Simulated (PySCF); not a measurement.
HOZn, charge +3, singlet, at a GFN2-xTB geometry of the parent state (such geometries of metal compounds can be far from the true shape) (a state made from the parent by changing its charge); HF/def2-SVP in PySCF.

Input for PySCF:
```python
from pyscf import gto, scf

mol = gto.Mole()
mol.atom = '''
    Zn   -0.27093353   -0.14930649   -0.25641287
    O     0.88638751    0.38915537    0.84414032
    H     1.03690579    1.36595177    0.93926352
'''
mol.basis = 'def2-svp'
mol.charge = 3
mol.verbose = 4
mol.build()

mf = scf.RHF(mol)
mf.kernel()
```

Question: Predict the main parts of the log of this PySCF run.

Answer: 
```
PySCF version 2.14.0

[INPUT] verbose = 4
[INPUT] num. atoms = 3
[INPUT] num. electrons = 36
[INPUT] charge = 3
[INPUT] spin (= nelec alpha-beta = 2S) = 0
[INPUT] symmetry False subgroup None
[INPUT] Mole.unit = angstrom
[INPUT] Symbol           X                Y                Z      unit          X                Y                Z       unit  Magmom
[INPUT]  1 Zn    -0.270933530000  -0.149306490000  -0.256412870000 AA   -0.511990169662  -0.282148374720  -0.484550099114 Bohr   0.0
[INPUT]  2 O      0.886387510000   0.389155370000   0.844140320000 AA    1.675029634135   0.735397069204   1.595194015503 Bohr   0.0
[INPUT]  3 H      1.036905790000   1.365951770000   0.939263520000 AA    1.959467960076   2.581274744665   1.774950811595 Bohr   0.0

nuclear repulsion = 86.4274875651081
number of shells = 20
number of NR pGTOs = 104
number of NR cGTOs = 50
basis = def2-svp
ecp = {}

******** <class 'pyscf.scf.hf.RHF'> ********
method = RHF
initial guess = minao
damping factor = 0
level_shift factor = 0
DIIS = <class 'pyscf.scf.diis.CDIIS'>
diis_start_cycle = 1
diis_space = 8
diis_damp = 0
SCF conv_tol = 1e-09
SCF conv_tol_grad = None
SCF max_cycles = 50
direct_scf = True
direct_scf_tol = 1e-13
Set gradient conv threshold to 3.16228e-05
Initial guess from minao.
init E= -1852.53765553743
  HOMO = -0.504857964691157  LUMO = -0.471487905116048  gap/eV = 0.90805
cycle= 1 E= -1850.67176273377  delta_E= 1.87  |g|= 0.976  |ddm|= 2.23
  HOMO = -1.79342373083745  LUMO = -1.3250062662825  gap/eV = 12.74629
cycle= 2 E= -1850.89874964152  delta_E= -0.227  |g|= 0.377  |ddm|= 0.937
  HOMO = -1.64541015987789  LUMO = -1.06691841802352  gap/eV = 15.74156
cycle= 3 E= -1850.92654353476  delta_E= -0.0278  |g|= 0.0539  |ddm|= 0.288
  HOMO = -1.64907597342266  LUMO = -1.05163144003855  gap/eV = 16.25729
cycle= 4 E= -1850.92882606761  delta_E= -0.00228  |g|= 0.0223  |ddm|=  0.1
  HOMO = -1.64858853744286  LUMO = -1.05312020449248  gap/eV = 16.20352
cycle= 5 E= -1850.92906858621  delta_E= -0.000243  |g|= 0.00946  |ddm|= 0.031
  HOMO = -1.64882668235066  LUMO = -1.05219669680558  gap/eV = 16.23513
cycle= 6 E= -1850.92911200252  delta_E= -4.34e-05  |g|= 0.0021  |ddm|= 0.0139
  HOMO = -1.64879339926508  LUMO = -1.05219049735851  gap/eV = 16.23439
cycle= 7 E= -1850.92911389269  delta_E= -1.89e-06  |g|= 0.000259  |ddm|= 0.00308
  HOMO = -1.64877891397388  LUMO = -1.05217741158306  gap/eV = 16.23435
cycle= 8 E= -1850.92911392165  delta_E= -2.9e-08  |g|= 5.91e-05  |ddm|= 0.00037
  HOMO = -1.64877851517375  LUMO = -1.05218832208477  gap/eV = 16.23405
cycle= 9 E= -1850.92911392324  delta_E= -1.59e-09  |g|= 1.37e-05  |ddm|= 9.75e-05
  HOMO = -1.64877837306378  LUMO = -1.0521896562986  gap/eV = 16.23401
cycle= 10 E= -1850.92911392338  delta_E= -1.37e-10  |g|= 3.08e-06  |ddm|= 3.34e-05
  HOMO = -1.64877858530662  LUMO = -1.05218992509888  gap/eV = 16.23400
Extra cycle  E= -1850.92911392338  delta_E= -2.5e-12  |g|= 1.37e-06  |ddm|= 5.83e-06
converged SCF energy = -1850.92911392338
```
